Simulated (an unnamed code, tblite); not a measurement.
Cost and result up the ladder for CrCl tetracyanoporphyrin (C24H8ClCrN8) (42 atoms). The state is a quartet with charge 0. Geometry: PBE-D4/def2-SVP.

| atom | x (Å) | y (Å) | z (Å) |
| --- | --- | --- | --- |
| N1 | 0.0890 | 5.2963 | -2.9367 |
| C2 | 0.0825 | 4.2654 | -2.3744 |
| C3 | 0.0792 | 3.0065 | -1.6912 |
| C4 | 0.8177 | 2.9166 | -0.4936 |
| C5 | 1.5743 | 4.0078 | 0.0755 |
| C6 | 2.1383 | 3.5301 | 1.2301 |
| C7 | 1.7192 | 2.1530 | 1.3521 |
| N8 | 0.9228 | 1.7852 | 0.2880 |
| C9 | 2.0860 | 1.3064 | 2.4182 |
| C10 | 2.9227 | 1.8594 | 3.4408 |
| N11 | 3.6122 | 2.3117 | 4.2769 |
| C12 | 1.6959 | -0.0412 | 2.5576 |
| C13 | 2.0914 | -0.8894 | 3.6581 |
| C14 | 1.5092 | -2.1107 | 3.4372 |
| C15 | 0.7653 | -1.9936 | 2.2043 |
| N16 | 0.8959 | -0.7291 | 1.6695 |
| C17 | 0.0145 | -3.0404 | 1.6314 |
| C18 | -0.0092 | -4.2918 | 2.3277 |
| N19 | -0.0251 | -5.3192 | 2.8964 |
| C20 | -0.7137 | -2.9542 | 0.4273 |
| C21 | -1.4697 | -4.0456 | -0.1421 |
| C22 | -2.0325 | -3.5683 | -1.2975 |
| C23 | -1.6135 | -2.1912 | -1.4195 |
| N24 | -0.7987 | -1.8300 | -0.3670 |
| C25 | -1.9893 | -1.3413 | -2.4798 |
| C26 | -2.8443 | -1.8877 | -3.4907 |
| N27 | -3.5416 | -2.3369 | -4.3220 |
| C28 | -1.5900 | 0.0030 | -2.6251 |
| C29 | -1.9852 | 0.8510 | -3.7258 |
| C30 | -1.4041 | 2.0728 | -3.5041 |
| C31 | -0.6611 | 1.9559 | -2.2708 |
| N32 | -0.7718 | 0.6843 | -1.7485 |
| H33 | 1.6567 | 5.0082 | -0.3640 |
| H34 | 2.7841 | 4.0532 | 1.9442 |
| H35 | 2.7352 | -0.5777 | 4.4882 |
| H36 | 1.5714 | -3.0193 | 4.0465 |
| H37 | -1.5502 | -5.0467 | 0.2962 |
| H38 | -2.6753 | -4.0925 | -2.0136 |
| H39 | -2.6258 | 0.5382 | -4.5580 |
| H40 | -1.4642 | 2.9806 | -4.1148 |
| Cr41 | -0.1182 | 0.0426 | 0.0753 |
| Cl42 | -1.8803 | 0.6785 | 1.1977 |

The unnamed code on 2 threads of AMD EPYC 7R13 on a shared host and a share (18 GiB) of an NVIDIA H100 80GB HBM3; xTB runs through tblite. Times are rough, summed over both states, and most runs start from the orbitals of an earlier one. B3LYP-D4/def2-SVP serves as the yardstick here, not as an exact answer. The other state is a quintet, and no other spin of it was run.

The xTB rows come from tblite. B3LYP takes the VWN-RPA correlation. Single mean-field runs in def2-SVP are fitted with def2-universal-jkfit. HOMO above LUMO, or a gap near zero within one spin, warns that the state may not be the lowest or that an electron is smeared out.

Run but left out: HF/def2-SVP (quartet: ⟨S²⟩ 6.38, where a pure state has 3.75).

Raw xTB energies of ions are shifted by several eV, and xTB has no spin-polarisation term.

| level | functions | vertical IE (eV) | difference from B3LYP-D4/def2-SVP (eV) | remarks |
| --- | --- | --- | --- | --- |
| GFN2-xTB | 154 | 12.98 | 4.80 | – |
| B3LYP-D4/def2-SVP | 537 | 8.18 | 0.00 | – |
| BLYP-D4/def2-SVP | 537 | 7.88 | -0.30 | gap within one spin near zero (+1 quintet), lower spin may lie lower (+1 quintet) |
| r2SCAN-D4/def2-SVP | 537 | 8.25 | 0.06 | – |
| GFN1-xTB | 162 | 13.46 | 5.28 | – |
| PBE0-D4/def2-SVP (with forces) | 537 | 8.24 | 0.06 | spin-contaminated (⟨S²⟩ 6.15) (+1 quintet) |
| PBE-D4/def2-SVP | 537 | 8.10 | -0.09 | gap within one spin near zero (+1 quintet), lower spin may lie lower (+1 quintet) |

Task: Estimate how long each takes.

Result: B3LYP-D4/def2-SVP 19 s; BLYP-D4/def2-SVP 20 s; PBE-D4/def2-SVP 20 s; r2SCAN-D4/def2-SVP 20 s; PBE0-D4/def2-SVP (with forces) 23 s. On shared hardware such times vary by a factor of up to 3.
